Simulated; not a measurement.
Reactions of C3H11NSi (`C[SiH2]N(C)C`).

Program: an electronic-structure code. Geometries: PBE0-D4/def2-TZVP. ΔE: electronic, gas phase. CCSD(T)/CBS adds triple-zeta CCSD(T) − MP2 to the extrapolated MP2 energy (def2 sets, frozen cores). This one scheme is used for every species. Functionals use def2-TZVPP. B3LYP here is the variant with VWN-RPA as its local correlation; programs differ in this. Elements past krypton have def2 core potentials. For Br, In, Se, Sn outer-core shells are correlated without core-valence functions, which leaves a few kJ/mol of doubt a bond. Scalar relativity is left out up to krypton. Each species was taken in one conformer, which may not be the lowest.

```json
{"reaction": "`C[SiH2]N(C)C` + `[SiH3][NH][SnH3]` → `C[SiH2][NH][SnH3]` + `CN(C)[SiH3]`", "CCSD(T)/CBS(def2) (eV)": "-0.02"}
{"reaction": "`C[SiH2]N(C)C` + `N=CS` → `CN(C)[SiH2]S` + `CC=N`", "CCSD(T)/CBS(def2) (eV)": "?"}
{"reaction": "`C[SiH2]N(C)C` + `B[SeH]` → `B[Se][SiH2]C` + `CNC`", "CCSD(T)/CBS(def2) (eV)": "-0.15"}
{"reaction": "`C[SiH2]N(C)C` + `C[SiH2]B(C)C` → `CN(C)[SiH](C)C` + `CB(C)[SiH3]`", "CCSD(T)/CBS(def2) (eV)": "-0.08"}
{"reaction": "`C[SiH2]N(C)C` + `CCOB(O)O` → `C[SiH2]OB(O)O` + `CCN(C)C`", "CCSD(T)/CBS(def2) (eV)": "-0.84"}
{"reaction": "`C[SiH2]N(C)C` + `C[NH][In]([Cl])[Cl]` → `C[N](C)[In]([Cl])[Cl]` + `CN(C)[SiH3]`", "CCSD(T)/CBS(def2) (eV)": "0.73"}
{"reaction": "`C[SiH2]N(C)C` + `[CH3][AlH][NH][AlH2]` → `[CH3][AlH][NH][SiH2]C` + `C[N](C)[AlH2]`", "CCSD(T)/CBS(def2) (eV)": "-0.07"}
{"reaction": "`C[SiH2]N(C)C` + `CNCO` → `CN(C)[SiH2]O` + `CCNC`", "CCSD(T)/CBS(def2) (eV)": "?"}
{"reaction": "`C[SiH2]N(C)C` + `BNC` → `BN(C)[SiH2]C` + `CNC`", "CCSD(T)/CBS(def2) (eV)": "?"}
{"reaction": "`C[SiH2]N(C)C` + `FC([SiH3])Br` → `C[SiH2]C(F)Br` + `CN(C)[SiH3]`", "CCSD(T)/CBS(def2) (eV)": "-0.04"}
```

**Question.** Fill in the missing values. (An estimate is asked.)

**Answer.** The calculation gave: `C[SiH2]N(C)C` + `N=CS` → `CN(C)[SiH2]S` + `CC=N`: -0.74 eV; `C[SiH2]N(C)C` + `CNCO` → `CN(C)[SiH2]O` + `CCNC`: -1.41 eV; `C[SiH2]N(C)C` + `BNC` → `BN(C)[SiH2]C` + `CNC`: +0.07 eV.

Largest T1 diagnostic: 0.014, for `N=CS`.

Wall times of runs on species here (5 to 19 atoms): PBE0-D4/def2-TZVPP single point (28 runs), 0.85 to 11 s each on 2 to 4 threads, plus one NVIDIA H100 GPU for 5 of the runs; PBE0-D4/def2-TZVP vibrational analysis (18 runs), 28 s to 5.2 min each on 2 to 4 threads, plus one NVIDIA H100 GPU for 3 of the runs. They ran on various AMD EPYC, Arm Neoverse and Intel Xeon processors (where recorded). Some hosts and some GPUs were shared, and the program was a development build.
